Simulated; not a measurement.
`SS[SiH2]Cl` + `C=CCN` → `C=CCN[SiH2]Cl` + `SS`  (ligand exchange at the Si–S bond)

Computed with an electronic-structure code on PBE0-D4/def2-TZVP structures; ΔE is electronic, products minus reactants. CCSD(T)/CBS is the MP2 limit (def2-TZVPP, def2-QZVPP) plus CCSD(T) − MP2 in def2-TZVPP, frozen cores. This one scheme is used for every species. Functionals use def2-TZVPP. B3LYP here is the variant with VWN-RPA as its local correlation; programs differ in this. One conformer a species, not always the lowest.

CCSD(T)/CBS gives -10.9 kJ/mol.

Task: Another level gave -21.7 kJ/mol. Which?
A. r2SCAN/def2-TZVPP
B. PBE-D4/def2-TZVPP
C. B3LYP/def2-TZVPP
D. HF/def2-TZVPP

Result: D. HF/def2-TZVPP -21.7, r2SCAN -10.8, B3LYP -15.5, PBE-D4 -5.4 kJ/mol.

Largest T1 diagnostic among the species: 0.011.

In def2-TZVPP, CCSD(T) changes the Hartree–Fock value by +7.3 kJ/mol (the triples alone add +2.4 kJ/mol) and MP2 changes it by +9.9 kJ/mol.

CCSD(T)/CBS has its own doubt, a few kJ/mol and more with outer-core shells, so smaller differences from it don't rank the levels.

Wall-clock times of runs on species here: PBE0-D4/def2-TZVP vibrational analysis (3 runs), 11 to 86 s each. They ran on 2 threads of Arm Neoverse V2 or Intel Xeon 6975P-C (where recorded). Some shared hosts; development build.
